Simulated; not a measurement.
Method: PBE-D3(BJ)/def2-SVP. No frequencies were computed at this level.

Input:
```yaml
crystal:
  periodic: [false, false, false]
  atoms:
    - { symbol: Ge, position_ang: [-2.002606, 0.613949, 0.585656] }
    - { symbol: Si, position_ang: [-0.729309, -0.69551, 2.116359] }
    - { symbol: Si, position_ang: [-0.62586, 2.143764, -0.675753] }
    - { symbol: Ge, position_ang: [0.551342, -2.069469, 0.66003] }
    - { symbol: Si, position_ang: [0.679551, 0.748959, -2.067831] }
    - { symbol: Ge, position_ang: [2.034781, -0.584065, -0.619769] }
    - { symbol: Si, position_ang: [-3.45627, -0.753644, -0.711747] }
    - { symbol: Si, position_ang: [-2.123326, -2.163594, -2.02779] }
    - { symbol: Si, position_ang: [-0.722171, -3.518906, -0.728051] }
    - { symbol: Ge, position_ang: [-0.721589, -0.71311, -3.29311] }
    - { symbol: Ge, position_ang: [0.6988, 0.711093, 3.350607] }
    - { symbol: Si, position_ang: [0.703127, 3.511562, 0.685088] }
    - { symbol: Ge, position_ang: [2.116374, 2.087848, 1.948961] }
    - { symbol: Si, position_ang: [3.536988, 0.682421, 0.6944] }
    - { symbol: H, position_ang: [-2.905672, 1.501853, 1.45524] }
    - { symbol: H, position_ang: [-1.596037, -1.521488, 2.967998] }
    - { symbol: H, position_ang: [-1.550123, 2.936614, -1.512277] }
    - { symbol: H, position_ang: [1.487465, -2.924626, 1.529794] }
    - { symbol: H, position_ang: [1.559907, 1.534498, -2.949016] }
    - { symbol: H, position_ang: [2.866891, -1.5198, -1.511639] }
    - { symbol: H, position_ang: [-4.371555, 0.079959, -1.503081] }
    - { symbol: H, position_ang: [-4.325252, -1.543139, 0.174956] }
    - { symbol: H, position_ang: [-2.92934, -2.962966, -2.968744] }
    - { symbol: H, position_ang: [0.163091, -4.392261, -1.509247] }
    - { symbol: H, position_ang: [-1.511902, -4.419077, 0.125444] }
    - { symbol: H, position_ang: [0.088843, -1.480488, -4.325316] }
    - { symbol: H, position_ang: [-1.557042, 0.130647, -4.24487] }
    - { symbol: H, position_ang: [-0.121967, 1.575168, 4.296964] }
    - { symbol: H, position_ang: [1.504967, -0.085914, 4.364004] }
    - { symbol: H, position_ang: [-0.055531, 4.41019, 1.564505] }
    - { symbol: H, position_ang: [1.54063, 4.383007, -0.153315] }
    - { symbol: H, position_ang: [2.9569, 2.931447, 2.915246] }
    - { symbol: H, position_ang: [4.416794, -0.131465, 1.537837] }
    - { symbol: H, position_ang: [4.3991, 1.496541, -0.171533] }
basis:
  gaussian: { orbitals: def2-svp }
hamiltonian:
  xc: pbe
  dispersion: d3bj
relax:
  max_steps: 150
  f_tol: 0.02
scf:
  lower_state_search: "off"
```

Output:

```
Functional definition: PBE
these checks for a lower state are left out or cut short: stability, starts, cluster_reference, orbital_swaps, neighbouring_geometries, increment
4834 factors; their error is unknown
mean field evaluation 1: about -402309.8025 eV, gradient 5.2e1 eV
mean field evaluation 2: about -402309.8198 eV, gradient 6.0e1 eV
mean field evaluation 4: about -402314.6850 eV, gradient 5.7e0 eV
mean field evaluation 8: about -402314.7662 eV, gradient 3.8e-1 eV
mean field evaluation 16: about -402314.3443 eV, gradient 3.6e-4 eV
mean field -402314.34430292 eV, -14784.7794546752 hartree, gradient 5.4e-6 eV, S^2 0.000000; 0 other end points of the search recorded, 0 dependent functions left out
reference -402314.34437676 eV, -14784.7794573890 hartree; 162, 162 occupied and 274, 274 virtual orbitals, 4834 factors
relax step   1: F+E_penalty+E_count = -402316.34946650 eV  Δ(F+E_penalty+E_count) = +0.000e0 eV  max|allowed force component| = 7.925e-1 eV/Å  Δτ_max = 0.0000 Å  (20 SCF iters, accepted)
these checks for a lower state are left out or cut short: stability, starts, cluster_reference, orbital_swaps, neighbouring_geometries, increment
4834 factors; their error is unknown
mean field evaluation 32: about -402314.7933 eV, gradient 1.6e-6 eV
mean field -402314.79327030 eV, -14784.7959539223 hartree, gradient 1.6e-6 eV, S^2 0.000000; 0 other end points of the search recorded, 0 dependent functions left out
reference -402314.79334383 eV, -14784.7959566246 hartree; 162, 162 occupied and 274, 274 virtual orbitals, 4834 factors
relax step   2: F+E_penalty+E_count = -402316.77892931 eV  Δ(F+E_penalty+E_count) = -4.295e-1 eV  max|allowed force component| = 3.585e-1 eV/Å  Δτ_max = 0.1922 Å  (25 SCF iters, accepted)
these checks for a lower state are left out or cut short: stability, starts, cluster_reference, orbital_swaps, neighbouring_geometries, increment
4834 factors; their error is unknown
mean field -402314.90831174 eV, -14784.8001816171 hartree, gradient 2.1e-6 eV, S^2 0.000000; 0 other end points of the search recorded, 0 dependent functions left out
reference -402314.90838569 eV, -14784.8001843347 hartree; 162, 162 occupied and 274, 274 virtual orbitals, 4834 factors
relax step   3: F+E_penalty+E_count = -402316.88768487 eV  Δ(F+E_penalty+E_count) = -1.088e-1 eV  max|allowed force component| = 8.257e-2 eV/Å  Δτ_max = 0.0755 Å  (20 SCF iters, accepted)
these checks for a lower state are left out or cut short: stability, starts, cluster_reference, orbital_swaps, neighbouring_geometries, increment
4834 factors; their error is unknown
mean field -402314.91273472 eV, -14784.8003441587 hartree, gradient 1.6e-6 eV, S^2 0.000000; 0 other end points of the search recorded, 0 dependent functions left out
reference -402314.91280867 eV, -14784.8003468763 hartree; 162, 162 occupied and 274, 274 virtual orbitals, 4834 factors
relax step   4: F+E_penalty+E_count = -402316.89601360 eV  Δ(F+E_penalty+E_count) = -8.329e-3 eV  max|allowed force component| = 2.133e-2 eV/Å  Δτ_max = 0.0321 Å  (20 SCF iters, accepted)
these checks for a lower state are left out or cut short: stability, starts, cluster_reference, orbital_swaps, neighbouring_geometries, increment
4834 factors; their error is unknown
mean field -402314.91357074 eV, -14784.8003748818 hartree, gradient 1.5e-6 eV, S^2 0.000000; 0 other end points of the search recorded, 0 dependent functions left out
reference -402314.91364469 eV, -14784.8003775994 hartree; 162, 162 occupied and 274, 274 virtual orbitals, 4834 factors
relax step   5: F+E_penalty+E_count = -402316.89755225 eV  Δ(F+E_penalty+E_count) = -1.539e-3 eV  max|allowed force component| = 3.250e-3 eV/Å  Δτ_max = 0.0234 Å  (20 SCF iters, accepted)
Total energy: -402316.89762620 eV, -14784.8732875752 hartree
Atom 0 at    -2.060962     0.684655     0.682626 Å, force     0.000505     0.001659    -0.000464 eV/Å
Atom 1 at    -0.697503    -0.689128     2.102069 Å, force     0.002876     0.000247     0.002830 eV/Å
Atom 2 at    -0.661768     2.067679    -0.699657 Å, force    -0.001207    -0.001144    -0.000002 eV/Å
Atom 3 at     0.662802    -2.094653     0.711754 Å, force     0.000754    -0.001253    -0.001052 eV/Å
Atom 4 at     0.685256     0.703722    -2.065231 Å, force     0.000373    -0.000339    -0.000744 eV/Å
Atom 5 at     2.089957    -0.678036    -0.692669 Å, force    -0.000112    -0.000331    -0.000157 eV/Å
Atom 6 at    -3.443015    -0.723589    -0.687480 Å, force    -0.002288     0.001379    -0.000563 eV/Å
Atom 7 at    -2.082962    -2.085386    -2.043868 Å, force    -0.000054     0.001099     0.001324 eV/Å
Atom 8 at    -0.724768    -3.458368    -0.695739 Å, force    -0.001921    -0.001022     0.000101 eV/Å
Atom 9 at    -0.712341    -0.685776    -3.435696 Å, force     0.001087     0.000159     0.000631 eV/Å
Atom 10 at     0.690586     0.698859     3.480351 Å, force     0.001617     0.000845    -0.001517 eV/Å
Atom 11 at     0.690514     3.451577     0.642467 Å, force     0.001738    -0.000804     0.000517 eV/Å
Atom 12 at     2.096806     2.097560     2.041282 Å, force    -0.002057     0.000732     0.000349 eV/Å
Atom 13 at     3.493116     0.698562     0.681673 Å, force     0.000527     0.001935     0.003250 eV/Å
Atom 14 at    -2.954710     1.606887     1.568212 Å, force     0.000162     0.000693     0.000508 eV/Å
Atom 15 at    -1.596489    -1.551965     2.957503 Å, force     0.000730    -0.001608    -0.001489 eV/Å
Atom 16 at    -1.551503     2.914673    -1.581097 Å, force    -0.000112    -0.001900    -0.000427 eV/Å
Atom 17 at     1.570925    -2.993673     1.606644 Å, force     0.000898    -0.000073    -0.000445 eV/Å
Atom 18 at     1.555121     1.579449    -2.937969 Å, force    -0.000986     0.000364     0.001719 eV/Å
Atom 19 at     2.950645    -1.597711    -1.613110 Å, force     0.001629    -0.000606    -0.001072 eV/Å
Atom 20 at    -4.337072     0.128050    -1.554544 Å, force     0.001326     0.000377     0.000892 eV/Å
Atom 21 at    -4.316812    -1.578866     0.196833 Å, force     0.000825     0.000644    -0.001423 eV/Å
Atom 22 at    -2.954919    -2.953162    -2.922672 Å, force    -0.000364     0.001179     0.002681 eV/Å
Atom 23 at     0.146894    -4.327505    -1.568560 Å, force    -0.001719     0.000824     0.001255 eV/Å
Atom 24 at    -1.588151    -4.358219     0.153992 Å, force    -0.000548     0.002252    -0.000569 eV/Å
Atom 25 at     0.165863    -1.570785    -4.367420 Å, force     0.001098    -0.000340    -0.000299 eV/Å
Atom 26 at    -1.624567     0.199656    -4.334162 Å, force     0.000433    -0.000263    -0.002461 eV/Å
Atom 27 at    -0.189463     1.611975     4.383465 Å, force    -0.000273    -0.002492     0.001192 eV/Å
Atom 28 at     1.589397    -0.171957     4.406180 Å, force     0.000204    -0.001001    -0.000305 eV/Å
Atom 29 at    -0.173637     4.334282     1.509206 Å, force    -0.000733    -0.001030    -0.002924 eV/Å
Atom 30 at     1.545188     4.338171    -0.229952 Å, force    -0.001458    -0.001451    -0.000211 eV/Å
Atom 31 at     2.984094     3.019715     2.933219 Å, force    -0.001213     0.000256    -0.000905 eV/Å
Atom 32 at     4.365482    -0.165098     1.558344 Å, force    -0.000757    -0.000343    -0.000280 eV/Å
Atom 33 at     4.387994     1.548402    -0.185996 Å, force    -0.000982     0.001359     0.000059 eV/Å
Dipole moment:     0.011425    -0.009212     0.010052 e Å
Checks for a lower state left out: stability, starts, cluster_reference, orbital_swaps, neighbouring_geometries, increment
```

Cost: around 4 core-minutes (rough).
